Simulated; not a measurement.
Results of a calculation; reference values are marked as such.
Species: Bk5+. Configuration: [Rn] 5f6 (the NIST ground configuration). Level of theory: Dirac Kohn-Sham, PBE, spin-unpolarised, spherical densities, finite nucleus; open shells fill j = l - 1/2 first; Fermi nuclear charge, rms radius 5.82 fm (estimated from 0.836 A^(1/3) + 0.57 fm) (a radial shooting solver on a logarithmic mesh with Libxc functionals).

Radial electron density D(r) = 4 pi r^2 rho(r):

r (bohr)   D(r) (e/bohr)
0.0008012          23.22
0.0009254          27.88
0.001069           33.32
0.001234           39.63
0.001425           46.88
0.001659           55.61
0.001916           64.91
0.002213           75.16
0.002556           86.24
0.002952           97.93
0.003436           110.6
0.003969           122.3
0.004583           133.2
0.005293           142.7
0.006162           150.2
0.007117           154.4
0.008219           155.3
0.009492           153.1
0.01096            148.2
0.01276            141.9
0.01474            136.9
0.01702            135.2
0.01966            138.6
0.0227             147.9
0.02643            162.6
0.03052            177.4
0.03525            187.9
0.04071            189.8
0.04701            182.0
0.05473            167.6
0.06321            156.5
0.073              155.8
0.0843             166.9
0.09736            181.8
0.1133             186.5
0.1309             172.2
0.1512             145.4
0.1746             123.4
0.2016             119.8
0.2347             131.6
0.2711             138.1
0.3131             125.4
0.3616             96.84
0.4176             68.42
0.4861             51.82
0.5614             47.36
0.6483             44.87
0.7488             38.87
0.8717             30.01
1.007              22.64
1.163              17.39
1.343              13.33
1.551              9.479
1.805              5.681
2.085              2.898
2.408              1.199
2.781             0.3925
3.211            0.09789
3.738            0.01598
4.317           0.001970
4.986          0.0001601

D(r) has 4 maxima, at r = 0.00796, 0.0388, 0.110, 0.267 bohr, and minima at 0.0168, 0.0685, 0.192 bohr, inside which lie 2.10, 10.82, 30.21 electrons.

The run behind this took 0.17 s on one thread (processor not recorded).
